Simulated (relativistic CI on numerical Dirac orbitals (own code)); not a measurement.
## Forbidden transitions in Sg LIII

Computed by Dirac-Coulomb-Breit CI, KLI orbitals optimised for each configuration, model QED, unscaled Slater integrals (own radial code, finite nucleus).

CI space (outside the closed core [Ar] 3d10 4d10): 4s²4p⁶4f⁸, 4s²4p⁶4f⁷5s, 4s²4p⁵4f⁹, 4s4p⁶4f⁹, 4p⁶4f⁹5s. Levels of other configurations are missing.

| λ vac (Å) | Lower | Upper | Type | A (s⁻¹) | gf | Branching (%) |
| --- | --- | --- | --- | --- | --- | --- |
| 309.49 | 4s²4p⁶4f⁸ ³F4 [2] | 4s²4p⁶4f⁸ ³H4 [24] | M1 | 6.16e+03 | 7.96e-07 | 51.0 |
| 317.99 | 4s²4p⁶4f⁸ ³F4 [2] | 4s²4p⁶4f⁸ ⁵D3 [21] | M1 | 3.17e+04 | 3.36e-06 | 32.0 |
| 334.13 | 4s²4p⁶4f⁸ ⁵G6 [1] | 4s²4p⁶4f⁸ ³I7 [18] | M1 | 1.27e+04 | 3.20e-06 | 95.6 |
| 350.13 | 4s²4p⁶4f⁸ ⁵G6 [1] | 4s²4p⁶4f⁸ ³H5 [17] | M1 | 1.20e+05 | 2.44e-05 | 53.8 |
| 352.22 | 4s²4p⁶4f⁸ ⁵G6 [1] | 4s²4p⁶4f⁸ ³H6 [15] | M1 | 3.23e+03 | 7.82e-07 | 65.0 |
| 359.48 | 4s²4p⁶4f⁸ ³P2 [3] | 4s²4p⁶4f⁸ ³F2 [26] | M1 | 1.51e+05 | 1.46e-05 | 91.8 |
| 369.93 | 4s²4p⁶4f⁸ ³F4 [2] | 4s²4p⁶4f⁸ ³H5 [17] | M1 | 1.02e+05 | 2.31e-05 | 45.7 |
| 370.18 | 4s²4p⁶4f⁸ ³F4 [2] | 4s²4p⁶4f⁸ ³F3 [16] | M1 | 5.88e+04 | 8.46e-06 | 54.0 |
| 370.64 | 4s²4p⁶4f⁸ ⁵G6 [1] | 4s²4p⁶4f⁸ ³G5 [13] | M1 | 1.25e+05 | 2.84e-05 | 96.4 |
| 381.81 | 4s²4p⁶4f⁸ ³P2 [3] | 4s²4p⁶4f⁸ ⁵D3 [21] | M1 | 6.62e+04 | 1.01e-05 | 66.9 |
| 392.01 | 4s²4p⁶4f⁸ ³P2 [3] | 4s²4p⁶4f⁸ ³P2 [20] | M1 | 1.93e+04 | 2.22e-06 | 55.0 |
| 405.70 | 4s²4p⁶4f⁸ ⁵G6 [1] | 4s²4p⁶4f⁸ ³I7 [11] | M1 | 1.08e+05 | 4.01e-05 | 98.9 |
| 431.44 | 4s²4p⁶4f⁸ ³P2 [3] | 4s²4p⁶4f⁸ ³F2 [19] | M1 | 1.09e+05 | 1.52e-05 | 99.1 |
| 433.49 | 4s²4p⁶4f⁸ ³P0 [4] | 4s²4p⁶4f⁸ ³D1 [29] | M1 | 1.11e+05 | 9.37e-06 | 66.8 |
| 456.85 | 4s²4p⁶4f⁸ ³F4 [2] | 4s²4p⁶4f⁸ ⁵D4 [8] | M1 | 2.61e+05 | 7.35e-05 | 100.0 |
| 459.61 | 4s²4p⁶4f⁸ ³P2 [3] | 4s²4p⁶4f⁸ ³F3 [16] | M1 | 4.55e+04 | 1.01e-05 | 41.8 |
| 501.29 | 4s²4p⁶4f⁸ ⁵G6 [1] | 4s²4p⁶4f⁸ ⁷F6 [6] | M1 | 2.92e+05 | 1.43e-04 | 100.0 |
| 510.87 | 4s²4p⁶4f⁸ ³F4 [2] | 4s²4p⁶4f⁸ ⁷F3 [7] | M1 | 2.64e+05 | 7.24e-05 | 84.9 |
| 515.43 | 4s²4p⁶4f⁸ ⁵G6 [1] | 4s²4p⁶4f⁸ ⁷F5 [5] | M1 | 1.71e+05 | 7.51e-05 | 70.8 |
| 559.52 | 4s²4p⁶4f⁸ ³F4 [2] | 4s²4p⁶4f⁸ ⁷F5 [5] | M1 | 7.06e+04 | 3.64e-05 | 29.2 |
| 570.54 | 4s²4p⁶4f⁸ ³P2 [3] | 4s²4p⁶4f⁸ ⁵D1 [10] | M1 | 2.48e+05 | 3.64e-05 | 93.5 |
| 602.60 | 4s²4p⁶4f⁸ ⁷F5 [5] | 4s²4p⁶4f⁸ ³H5 [27] | M1 | 6.19e+03 | 3.70e-06 | 28.2 |
| 623.15 | 4s²4p⁶4f⁸ ⁷F6 [6] | 4s²4p⁶4f⁸ ³H5 [27] | M1 | 9.79e+03 | 6.27e-06 | 44.7 |
| 698.42 | 4s²4p⁶4f⁸ ³P2 [3] | 4s²4p⁶4f⁸ ⁷F3 [7] | M1 | 4.70e+04 | 2.40e-05 | 15.1 |
| 728.67 | 4s²4p⁶4f⁸ ⁷F5 [5] | 4s²4p⁶4f⁸ ³F4 [22] | M1 | 1.26e+04 | 9.02e-06 | 73.3 |
| 737.82 | 4s²4p⁶4f⁸ ⁷F6 [6] | 4s²4p⁶4f⁸ ³H6 [23] | M1 | 9.79e+03 | 1.04e-05 | 73.9 |
| 740.76 | 4s²4p⁶4f⁸ ⁷F3 [7] | 4s²4p⁶4f⁸ ³F2 [26] | M1 | 8.33e+03 | 3.43e-06 | 5.1 |
| 893.52 | 4s²4p⁶4f⁸ ⁷F3 [7] | 4s²4p⁶4f⁸ ³P2 [20] | M1 | 1.51e+04 | 9.07e-06 | 43.2 |
| 1023.3 | 4s²4p⁶4f⁸ ³P0 [4] | 4s²4p⁶4f⁸ ⁵D1 [10] | M1 | 1.73e+04 | 8.16e-06 | 6.5 |
| 1319.5 | 4s²4p⁶4f⁸ ⁷F5 [5] | 4s²4p⁶4f⁸ ³G5 [13] | M1 | 2.62e+03 | 7.52e-06 | 2.0 |

Terms are leading LS components. Brackets give the number of a level in order of energy, since labels repeat. The list gives strong lines, with weight on those to low levels, among the lowest 200 of 2909 levels, so that lines to higher ones, which can be the strongest, are missing. Levels whose partners in the same complex of configurations lie outside the list can be far off, and so can their lines. Rates are taken at the computed energies, electric ones in the length gauge.

At this charge energies of transitions that change n are usually good to better than 1 %, and those within a shell (Δn = 0) to a few per cent.

LS names give the leading component of a level, which can be under half, so a name can repeat, a term be missing and a line seem to break the LS rules.

Timing: the calculation behind this took 2.5 s of wall time on one thread (processor not recorded).
